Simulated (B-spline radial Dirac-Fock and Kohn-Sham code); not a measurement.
# Magnetic form factor of the 5f shell of Md³⁺

System: the Md³⁺ ion, configuration [Rn] 5f12, inside a Watson sphere of charge -3 and radius 1.8 Å (a model of the Madelung potential; inside it an electron's potential energy is raised by 24.0 eV).

These are calculated numbers from a B-spline atomic structure program; the model is configuration-average Dirac-Fock orbitals. ⟨j_K⟩ is the integral of the 5f radial density with the spherical Bessel function j_K(4πsr), s = sin θ/λ.

Hund's rules give S = 1, L = 5, J = 6 for 5f12, so g = 1.167, and the dipole approximation is F = ⟨j0⟩ + C₂⟨j2⟩ with C₂ = (2 − g)/g = 0.714.

| s (Å⁻¹) | ⟨j0⟩ | ⟨j2⟩ | ⟨j4⟩ | ⟨j6⟩ | F (dipole) |
| --- | --- | --- | --- | --- | --- |
| 0 | 1.0000 | 0.0000 | 0.0000 | 0.0000 | 1.0000 |
| 0.06 | 0.9672 | 0.0130 | 0.0001 | 0.0000 | 0.9765 |
| 0.07 | 0.9557 | 0.0175 | 0.0002 | 0.0000 | 0.9682 |
| 0.08 | 0.9426 | 0.0226 | 0.0003 | 0.0000 | 0.9588 |
| 0.1 | 0.9121 | 0.0344 | 0.0006 | 0.0000 | 0.9366 |
| 0.13 | 0.8566 | 0.0551 | 0.0016 | 0.0000 | 0.8960 |
| 0.16 | 0.7922 | 0.0783 | 0.0034 | 0.0001 | 0.8482 |
| 0.2 | 0.6973 | 0.1105 | 0.0074 | 0.0004 | 0.7762 |
| 0.25 | 0.5730 | 0.1483 | 0.0151 | 0.0012 | 0.6790 |
| 0.31 | 0.4291 | 0.1846 | 0.0280 | 0.0032 | 0.5610 |
| 0.38 | 0.2830 | 0.2096 | 0.0464 | 0.0075 | 0.4327 |
| 0.47 | 0.1412 | 0.2146 | 0.0706 | 0.0159 | 0.2946 |
| 0.59 | 0.0301 | 0.1868 | 0.0959 | 0.0305 | 0.1636 |
| 0.73 | -0.0181 | 0.1321 | 0.1088 | 0.0478 | 0.0762 |
| 0.9 | -0.0170 | 0.0681 | 0.1022 | 0.0627 | 0.0317 |
| 1.12 | 0.0089 | 0.0161 | 0.0738 | 0.0677 | 0.0204 |
| 1.39 | 0.0270 | -0.0041 | 0.0361 | 0.0568 | 0.0240 |

Radial moments of the shell: ⟨r²⟩ = 1.260, ⟨r⁴⟩ = 3.165, ⟨r⁶⟩ = 15.22 in powers of bohr.
